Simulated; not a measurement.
Minus the highest occupied eigenvalue as an estimate of the ionisation energy, Li to Li2+. The LB94 potential has the -1/r tail that LDA and GGA lack but no energy functional. Method: scalar-relativistic Kohn-Sham, LB94 model potential, spin-polarised, spherical densities, finite nucleus; open shells are filled with parallel spins first; Fermi nuclear charge, rms radius 2.444 fm; computed with a radial shooting solver on a logarithmic mesh with Libxc functionals.

species  configuration   HOMO  -e(HOMO) (eV)  <r> (bohr)  IE, NIST (eV)    kind
Li            [He] 2s1  2s up          5.264        3.82          5.392    exp.
Li+               [He]     1s         72.208       0.576         75.640  theory
Li2+               1s1  1s up         116.39       0.506         122.45  theory

Reference values: NIST Atomic Spectra Database (exp. = measured, semi-emp. = semi-empirical, theory = theoretical value adopted there).

Run times: 3 timed runs behind this needed 0.03 to 3.7 s of wall time each, on one thread (processor not recorded).
